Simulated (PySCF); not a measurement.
## Electron correlation in S (sulfur, neutral)

[Ne] 3s2 3p3 3d1, high-spin 5D determinant (an excited configuration). Computed with PySCF 2.14 in aug-cc-pCVTZ-DK with one added diffuse shell each of s, p, d, f type (9s8p6d4f, 91 functions), with the spin-free X2C one-electron Hamiltonian (Gaussian nucleus). Frozen: [Ne]; 6 electrons correlated.

| level | correlation energy (mhartree) |
| --- | --- |
| CCSD | -118.12 |
| (T) | -4.10 |
| CCSD(T) | -122.22 |

Diagnostics: T1 = 0.013, D1 = 0.0433, largest double amplitude 0.045.

Q: Is a single reference adequate?

A: Yes: T1 lies below 0.03 and no double amplitude reaches 0.07.

Run time: the PySCF run behind this needed 19 s (wall time) on one thread of Arm Neoverse V2. The host was shared with other jobs, which can slow a run. Work shared with other runs, such as the integrals, isn't counted.
